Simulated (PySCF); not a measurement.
Predicted microwave data (PBE0-D3(BJ)/def2-SVP geometry optimisation, gas phase (PySCF)) for one isomer of C3H8AsF:

```
Rotational constants : A = 5544, B = 1779, C = 1430 MHz
Dipole components    : |μa| = 1.42 D, |μb| = 2.06 D, |μc| = 0.68 D
Inertial defect      : -21.88 u·Å²
κ                    : -0.83
```

Question: Which candidate fits, each taken in the one conformer that was computed?
A. `[CH3:1][C@H:2]([AsH2:3])[CH2:4][F:5]` with C1–C2–As3–H 54° and -39°, C1–C2–C4–F5 65°
B. `[F:1][CH2:2][CH2:3][CH2:4][AsH2:5]` with F1–C2–C3–C4 -65°, C2–C3–C4–As5 66°, C3–C4–As5–H -89° and 178°

Answer: B. It is FCCC[AsH2], an asymmetric top, point group C1. The candidates at the same level (rigid rotor, commonest isotopes):

```
          SMILES  A (MHz)  B (MHz)  C (MHz)  μa (D)  μb (D)  μc (D)  Δ (u·Å²)  point group           rotor
C[C@H]([AsH2])CF     4489     1978     1598    0.39    1.48    1.22    -51.79           C1  asymmetric top
      FCCC[AsH2]     5544     1779     1430    1.42    2.06    0.68    -21.88           C1  asymmetric top
```

`C[C@H]([AsH2])CF` has A 19 % too low. No structure here is proved a minimum.

Run times: of two timed runs behind this (PBE0-D3(BJ)/def2-SVP geometry optimisation; inputs of 13 atoms), the shorter needed 42 s of wall time and the longer 46 s, on one thread of Arm Neoverse V2 (where recorded). Some hosts were shared, so the times are rough.
